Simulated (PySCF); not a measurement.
Several molecules and their computed UV-vis stick spectra, shuffled. Computed, not measured: TDDFT PBE0/def2-SVPD, vertical, gas phase, core orbitals frozen in the response (PySCF 2.14.0, density-fitted response routines). Geometries: GFN2-xTB; one conformer of each isolated species. Triplets are in the Tamm–Dancoff approximation.

A. `Nc1ccnnc1S[SiH3]`
B. `S(CC)[SiH2]COC`
C. `C=C/C=C(\C=C)CC#N`
D. `Nc1cccc2c1CC2`
E. `C1C(=CC=CC=C1)/C=N\[H]`

Lowest singlet levels (six at most, fewer where fewer were computed) with oscillator strengths:

1. 261 nm (f 0.837); 218 nm (f 0.001); 201 nm (f 0.007); 199 nm (f 0.018); 192 nm (f 0.033); 190 nm (f 0.027); T1 2.53 eV
2. 247 nm (f 0.020); 229 nm (f 0.014); 221 nm (f 0.122); 202 nm (f 0.003); 201 nm (f 0.002); 194 nm (f 0.187); T1 3.91 eV
3. 304 nm (f 0.050); 285 nm (f 0.139); 260 nm (f 0.030); 211 nm (f 0.267); 208 nm (f 0.014); 195 nm (f 0.015); T1 2.76 eV
4. 227 nm (f 0.004); 207 nm (f 0.016); 193 nm (f 0.005); 187 nm (f 0.008); 184 nm (f 0.005); 180 nm (f 0.012); T1 5.11 eV
5. 300 nm (f 0.003); 291 nm (f 0.079); 254 nm (f 0.001); 241 nm (f 0.138); 238 nm (f 0.015); 224 nm (f 0.030); T1 3.25 eV

Question: Which spectrum belongs to which structure?

Answer: 1 = C, 2 = D, 3 = E, 4 = B, 5 = A.
- A: S1 at 4.13 eV, HOMO-1→LUMO (97%); Löwdin shares by element: HOMO sulfur 36%, nitrogen 22% or more, carbon 11% or more (atoms not listed hold the other 31%); LUMO carbon 46% or more, nitrogen 23% or more (atoms not listed hold the other 32%); HOMO -6.57 and LUMO -1.44 eV.
- B: S1 at 5.46 eV, HOMO→LUMO (91%); Löwdin shares by element: HOMO sulfur 69%, carbon 12% or more, silicon 9%; LUMO sulfur 30%, silicon 18%, carbon 9% or more, hydrogen 6% or more (atoms not listed hold the other 37%); HOMO -6.72 and LUMO 0.14 eV.
- C: S1 at 4.75 eV, HOMO→LUMO (98%); Löwdin shares by element: HOMO carbon 68% or more (atoms not listed hold the other 32%); LUMO carbon 65% or more (atoms not listed hold the other 35%); HOMO -6.71 and LUMO -1.84 eV.
- D: S1 at 5.02 eV, HOMO→LUMO (77%), HOMO-1→LUMO+1 (18%); Löwdin shares by element: HOMO carbon 43% or more, nitrogen 25% (atoms not listed hold the other 32%); LUMO carbon 68% or more (atoms not listed hold the other 32%); HOMO -5.88 and LUMO 0.25 eV.
- E: S1 at 4.08 eV, HOMO-1→LUMO (48%), HOMO→LUMO (44%); Löwdin shares by element: HOMO carbon 56% or more (atoms not listed hold the other 44%); LUMO carbon 41% or more, nitrogen 14% (atoms not listed hold the other 45%); HOMO -6.77 and LUMO -1.83 eV.
A and E have S1 within 0.06 eV of each other; their strongest listed levels stand at 5.14 eV (f 0.138) and 5.87 eV (f 0.267).

Without π bonds the low states are Rydberg-like; a valence basis with one diffuse set may place them up to an eV too high.

Timing: 5 timed runs behind this (TDDFT PBE0/def2-SVPD; inputs of 16 to 19 atoms) needed 51 s to 1.9 min of wall time each (median 87 s), on one thread of various Arm Neoverse and Intel Xeon processors. The hosts were shared, so the times are rough.
